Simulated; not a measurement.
Species: Hg XXXI. Configuration: [Ar] 3d10 4s2 4p5 4d10 4f5 (not the ground configuration). Calculated with a radial shooting solver on a logarithmic mesh with Libxc functionals: scalar-relativistic Kohn-Sham, r2SCAN, spin-unpolarised, spherical densities, finite nucleus; meta-GGA in the generalised Kohn-Sham scheme; Fermi nuclear charge, rms radius 5.4648 fm.

Local quantities along the radius. ELF = 1/(1 + alpha^2) is the electron localisation function; alpha = (tau - tau_W)/tau_unif compares the Pauli kinetic energy density with that of the uniform gas. tau is taken from the large components.

```
   r/bohr * ELF (the largest magnitude, 0.999, reaches the edge; | marks zero)
 0.001054 |                                                      *
 0.001373 |                                                      *
 0.001773 |                                                      *
 0.002309 |                                                      *
 0.002982 |                                                      *
 0.003883 |                                                      *
 0.005056 |                                                      *
 0.006531 |                                                     *
 0.008505 |                                                     *
  0.01099 |                                                 *
  0.01431 |                                        *
  0.01848 |                        *
  0.02406 |                 *
  0.03133 |                        *
  0.04047 |                                    *
   0.0527 |                                        *
  0.06808 |                              *
  0.08864 |                   *
   0.1145 |                          *
   0.1491 |                                      *
   0.1942 |                               *
   0.2508 |             *
   0.3266 |                             *
   0.4218 |                                        *
   0.5493 |                               *
   0.7096 |        *
   0.9239 *
    1.203 *
    1.554 *
```

On this mesh the ELF has minima near r = 0.024, 0.089, 0.25 bohr, which separate the shells, and maxima near 0.053 (0.74), 0.15 (0.72), 0.42 (0.74).

The calculation behind this took 0.13 s of wall time on one thread (processor not recorded).
